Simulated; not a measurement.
`CC1(C)C=C1` + `[OH][Ga]([F])[F]` → `C[O][Ga]([F])[F]` + `CC1C=C1`  (substitution at a C–C bond)

Isolated molecules relaxed with PBE0-D4/def2-TZVP; ΔE leaves out vibrations. CCSD(T)/CBS is the MP2 limit (def2-TZVPP, def2-QZVPP) plus CCSD(T) − MP2 in def2-TZVPP, frozen cores. Functionals use def2-TZVPP. HSE06 is defined as in plane-wave codes. For Ga outer-core shells are correlated without core-valence functions, which leaves a few kJ/mol of doubt a bond. Scalar relativity is left out up to krypton. One conformer a species, not always the lowest.

```json
{"level": "CAM-B3LYP-D4", "ΔE (kJ/mol)": "64.0", "difference from CCSD(T)/CBS": "-8.8"}
{"level": "revPBE", "ΔE (kJ/mol)": "62.3", "difference from CCSD(T)/CBS": "-10.5"}
{"level": "BLYP", "ΔE (kJ/mol)": "56.1", "difference from CCSD(T)/CBS": "-16.7"}
{"level": "r2SCANh", "ΔE (kJ/mol)": "68.9", "difference from CCSD(T)/CBS": "-3.9"}
{"level": "HSE06", "ΔE (kJ/mol)": "67.7", "difference from CCSD(T)/CBS": "-5.1"}
{"level": "CAM-B3LYP", "ΔE (kJ/mol)": "61.7", "difference from CCSD(T)/CBS": "-11.1"}
{"level": "LC-ωPBE", "ΔE (kJ/mol)": "68.1", "difference from CCSD(T)/CBS": "-4.7"}
{"level": "MP2/def2-SVP", "ΔE (kJ/mol)": "74.2", "difference from CCSD(T)/CBS": "1.4"}
{"level": "HF/def2-QZVPP", "ΔE (kJ/mol)": "54.8", "difference from CCSD(T)/CBS": "-18.0"}
{"level": "CCSD/CBS(def2)", "ΔE (kJ/mol)": "71.0", "difference from CCSD(T)/CBS": "-1.8"}
{"level": "CCSD(T)/CBS", "ΔE (kJ/mol)": "72.8", "difference from CCSD(T)/CBS": "0"}
```

Largest T1 diagnostic among the species: 0.015.

The D4 term adds +4.1 kJ/mol with B3LYP and +2.3 kJ/mol with PBE0; it sums over pairs of atoms, weighted by their polarisabilities, and B3LYP, whose exchange is more repulsive, gets the larger term. At CCSD(T), def2-SVP lies −7.0 kJ/mol from the extrapolated value and def2-TZVPP −1.7 kJ/mol. In def2-TZVPP, CCSD(T) changes the Hartree–Fock value by +16.0 kJ/mol (the triples alone add +1.8 kJ/mol) and MP2 changes it by +24.4 kJ/mol.

CCSD(T)/CBS has its own doubt, a few kJ/mol and more with outer-core shells, so smaller differences from it don't rank the levels.

B3LYP here is the variant with VWN-RPA as its local correlation; programs differ in this.

Wall-clock times of runs on species here (5 to 13 atoms): LC-wPBE/def2-TZVPP single point (4 runs), 1.1 to 6.5 s each; CAM-B3LYP-D4/def2-TZVPP single point (4 runs), 1.4 to 9 s each; B3LYP-D4/def2-TZVPP single point (4 runs), 1.6 to 11 s each; PBE0-D4/def2-TZVP relaxation (4 runs), 11 s to 2 min each; MP2/def2-QZVPP single point (4 runs), 6.5 to 46 s each; PBE0-D4/def2-TZVP vibrational analysis (4 runs), 33 s to 5.2 min each. They ran on 2 to 4 threads of various Arm Neoverse and Intel Xeon processors (where recorded). Some hosts were shared with other jobs. The program was a development build.
